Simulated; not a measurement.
Reactions of `O[SiH2]C(O)(F)F`.

Isolated molecules relaxed with PBE0-D4/def2-TZVP; ΔE leaves out vibrations. CCSD(T)/CBS adds triple-zeta CCSD(T) − MP2 to the extrapolated MP2 energy (def2 sets, frozen cores). This one scheme is used for every species. Double bonds are as drawn, so ΔE can hold a change between cis and trans. DFT in def2-TZVPP. def2 core potentials past Kr. For Sn outer-core shells are correlated without core-valence functions, which leaves a few kJ/mol of doubt a bond. Each species was taken in one conformer, which may not be the lowest.

```csv
reaction,CCSD(T)/CBS(def2) (kJ/mol)
`O[SiH2]C(O)(F)F` + NH₃ → `NC(O)(F)F` + silanol,?
`O[SiH2]C(O)(F)F` + `CO/C=C/Cl` → `OC(F)(F)[SiH3]` + `CO/C=C(\O)Cl`,169
`O[SiH2]C(O)(F)F` + `CN[SiH2]O` → `CN([SiH2]O)[SiH2]O` + `OC(F)F`,-99
`O[SiH2]C(O)(F)F` + `CC(O)=S` → `CC(=S)O[SiH2]O` + `OC(F)F`,-104
`O[SiH2]C(O)(F)F` + `CC(N)F` → `N[SiH2]C(O)(F)F` + `CC(O)F`,46
`O[SiH2]C(O)(F)F` + dimethylamine → `CN(C)[SiH2]O` + `OC(F)F`,-96
`O[SiH2]C(O)(F)F` + H₂S → `O[SiH2]S` + `OC(F)F`,?
`O[SiH2]C(O)(F)F` + `[SiH3]P` → `O[SiH2]P[SiH3]` + `OC(F)F`,-58
`O[SiH2]C(O)(F)F` + H–F → `OC(F)(F)F` + silanol,14
`O[SiH2]C(O)(F)F` + `CO[SiH2][SnH3]` → `O[SiH2][SiH2][SnH3]` + `COC(O)(F)F`,?
```

Question: Fill in the missing values. (Estimate.)

Answer: Computed: `O[SiH2]C(O)(F)F` + NH₃ → `NC(O)(F)F` + silanol: +4.7 kJ/mol; `O[SiH2]C(O)(F)F` + H₂S → `O[SiH2]S` + `OC(F)F`: -96.3 kJ/mol; `O[SiH2]C(O)(F)F` + `CO[SiH2][SnH3]` → `O[SiH2][SiH2][SnH3]` + `COC(O)(F)F`: +64.4 kJ/mol.

Largest T1 diagnostic: 0.017, for `CC(O)=S`.

Wall-clock times of runs on species here (2 to 15 atoms): PBE0-D4/def2-TZVPP single point (26 runs), 0.15 to 10 s each on 2 to 4 threads, plus one NVIDIA H100 GPU for 2 of the runs; PBE0-D4/def2-TZVP vibrational analysis (18 runs), 1.2 s to 4 min each on 2 to 4 threads. They ran on various AMD EPYC, Arm Neoverse and Intel Xeon processors (where recorded). Some hosts and some GPUs were shared, so the times are rough. The program was a development build.
